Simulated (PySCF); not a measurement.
## From a computed spectrum to the compound

A species of 11 atoms with charge 1 has these harmonic modes (PBE0, small Gaussian bases with core potentials, PySCF 2.14.0):

```json
{"cm⁻¹": "241", "km/mol": "0.0", "symmetry": "e1"}
{"cm⁻¹": "241", "km/mol": "0.0", "symmetry": "e1"}
{"cm⁻¹": "267", "km/mol": "15.7", "symmetry": "a1"}
{"cm⁻¹": "616", "km/mol": "0.0", "symmetry": "e2"}
{"cm⁻¹": "616", "km/mol": "0.0", "symmetry": "e2"}
{"cm⁻¹": "805", "km/mol": "164.0", "symmetry": "a1"}
{"cm⁻¹": "810", "km/mol": "6.8", "symmetry": "e1"}
{"cm⁻¹": "810", "km/mol": "6.8", "symmetry": "e1"}
{"cm⁻¹": "847", "km/mol": "0.0", "symmetry": "e2"}
{"cm⁻¹": "847", "km/mol": "0.0", "symmetry": "e2"}
{"cm⁻¹": "910", "km/mol": "0.0", "symmetry": "e2"}
{"cm⁻¹": "910", "km/mol": "0.0", "symmetry": "e2"}
{"cm⁻¹": "1030", "km/mol": "27.0", "symmetry": "e1"}
{"cm⁻¹": "1030", "km/mol": "27.0", "symmetry": "e1"}
{"cm⁻¹": "1072", "km/mol": "0.0", "symmetry": "e2"}
{"cm⁻¹": "1072", "km/mol": "0.0", "symmetry": "e2"}
{"cm⁻¹": "1157", "km/mol": "3.6", "symmetry": "a1"}
{"cm⁻¹": "1271", "km/mol": "0.0", "symmetry": "a2"}
{"cm⁻¹": "1428", "km/mol": "0.0", "symmetry": "e2"}
{"cm⁻¹": "1428", "km/mol": "0.0", "symmetry": "e2"}
{"cm⁻¹": "1476", "km/mol": "1.9", "symmetry": "e1"}
{"cm⁻¹": "1476", "km/mol": "1.9", "symmetry": "e1"}
{"cm⁻¹": "3230", "km/mol": "0.0", "symmetry": "e2"}
{"cm⁻¹": "3230", "km/mol": "0.0", "symmetry": "e2"}
{"cm⁻¹": "3244", "km/mol": "4.5", "symmetry": "e1"}
{"cm⁻¹": "3244", "km/mol": "4.5", "symmetry": "e1"}
{"cm⁻¹": "3255", "km/mol": "0.5", "symmetry": "a1"}
```

Task: Which species is it, and in which structure?

Result: [Dy(Cp)]+ (singlet in the valence; each metal's 4f electrons, 10 of them, lie in its core potential, out of spins and levels):
```xyz
11

Dy    0.0000    0.0000   -0.6767
C     1.2077    0.0000    1.7008
C     0.3732    1.1486    1.7008
C    -0.9770    0.7099    1.7008
C    -0.9770   -0.7098    1.7008
C     0.3732   -1.1486    1.7008
H     2.2980    0.0000    1.7638
H     0.7101    2.1856    1.7638
H    -1.8591    1.3508    1.7638
H    -1.8592   -1.3507    1.7638
H     0.7101   -2.1856    1.7638
```
Ideal gas at 298.15 K and 1 bar: S = 325.1 J/(mol K), Cp = 89.2 J/(mol K), H − H(0 K) = 16.2 kJ/mol (rigid rotor, harmonic modes, spin degeneracy alone, that of the 4f electrons in the core included). An lcecp potential fixes the number of 4f electrons, so in runs with it no electron can move into or out of that shell; real Dy(II) is rare or takes another configuration.
 This is one of several that fit.

The PySCF run behind this (11 atoms in its input) took 2.1 min of wall time on 2 threads of Intel Xeon Platinum 8259CL (Skylake/Cascade Lake). The host was shared, so the time is rough.
